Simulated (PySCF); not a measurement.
Telling isomers of C7H6F2 apart by NMR

[PySCF: GFN2-xTB geometry; shielding tensors at PBE0/pcSseg-1 (GIAO); no relativistic terms; single conformer; isolated molecule; equivalent nuclei averaged]

Scale: TMS for $^{1}$H (31.72 ppm) and $^{13}$C (186.93 ppm) (reference shieldings calculated alike). Splittings of carbon signals by F and P are missing where no couplings were computed. Where no couplings were computed, multiplicities follow the n + 1 count of equivalent neighbours, and m marks all less simple cases (inequivalent or close neighbours, rings, F or P nearby). Shifts are as computed. Against solution values, carbons near 30 ppm lie about +3 ppm off and those near 130 ppm about +5 ppm. Of 1309 compounds with measured shifts, 239 miss one by over three times the rms of a fit or turn the order of signals round; such compounds aren't used in these exercises.

(1) Tabulate the signals of `F/C=C(/F)C#CC1CC1`, `C#CCC(=C)C=C(F)F`, `C=C(C)C#C/C(F)=C\F`, `C=C(F)C(=C)C#CCF`, `FC(F)c1ccccc1` and their relative energies.

(2) What is the quickest way to tell F/C=C(/F)C#CC1CC1 from C=C(C)C#C/C(F)=C\F?

(3) What is the quickest way to tell C=C(F)C(=C)C#CCF from FC(F)c1ccccc1?

(4) What is the quickest way to tell F/C=C(/F)C#CC1CC1 from C#CCC(=C)C=C(F)F?

## Answers

(1) 
```tsv
SMILES	carbon types	δC	δH	E rel. (kcal/mol)
F/C=C(/F)C#CC1CC1	3×C 2×CH 2×CH2	158.9, 148.1, 120.5, 68.0, 12.7, 3.2	7.81 (m, 1H), 1.55 (m, 1H), 0.97 (m, 2H), 0.87 (m, 2H)	86.9
C#CCC(=C)C=C(F)F	3×C 2×CH 2×CH2	169.6, 140.9, 124.0, 91.1, 84.7, 80.6, 26.0	5.96 (br s, 1H), 5.50 (br s, 1H), 5.34 (m, 1H), 3.35 (d, 2H), 1.74 (t, 1H)	79.6
C=C(C)C#C/C(F)=C\F	4×C 1×CH 1×CH2 1×CH3	160.4, 147.6, 133.3, 132.0, 115.3, 84.6, 25.7	7.87 (m, 1H), 5.86 (m, 1H), 5.78 (m, 1H), 2.10 (s, 3H)	80.5
C=C(F)C(=C)C#CCF	4×C 3×CH2	171.5, 129.7, 129.2, 103.0, 95.7, 95.2, 74.0	6.17 (m, 1H), 5.91 (m, 1H), 5.56 (m, 2H), 5.50 (m, 1H), 5.29 (m, 1H)	80.1
FC(F)c1ccccc1	1×C 6×CH	142.4, 136.5, 134.2, 133.0, 122.8	7.93 (m, 2H), 7.81 (m, 1H), 7.80 (m, 2H), 6.79 (m, 1H)	0.0
```

Energies are electronic energies at PBE0/pcSseg-1 on these geometries, without zero-point or thermal terms, each for the one conformer computed, which needn't be the lowest.

(2) Count the carbon signals: 6 against 7. The first has a three-membered-ring carbon (CH2) at 12.7 ppm, the second a terminal =CH2 carbon at 132.0 ppm. Their most deshielded carbons lie at 158.9 and 160.4 ppm.

(3) Count the carbon signals: 7 against 5. The first has a terminal =CH2 carbon at 129.7 ppm, the second an aromatic CH at 136.5 ppm. Their most deshielded carbons lie at 171.5 and 142.4 ppm. In the proton spectra the most deshielded non-exchanging signals are 6.17 (m, 1H) and 7.93 (m, 2H).

(4) Count the carbon signals: 6 against 7. The first has an alkene CH at 158.9 ppm, the second a terminal =CH2 carbon at 124.0 ppm. Their most deshielded carbons lie at 158.9 and 169.6 ppm. In the proton spectra the most deshielded non-exchanging signals are 7.81 (m, 1H) and 5.96 (br s, 1H).

Timing: 5 timed runs behind this (PBE0/pcSseg-1 NMR shielding; inputs of 15 atoms) took 25 to 56 s of wall time each (median 46 s), on one thread of Arm Neoverse N1 or Arm Neoverse V1 (where recorded). Some hosts were shared, so the times are rough.
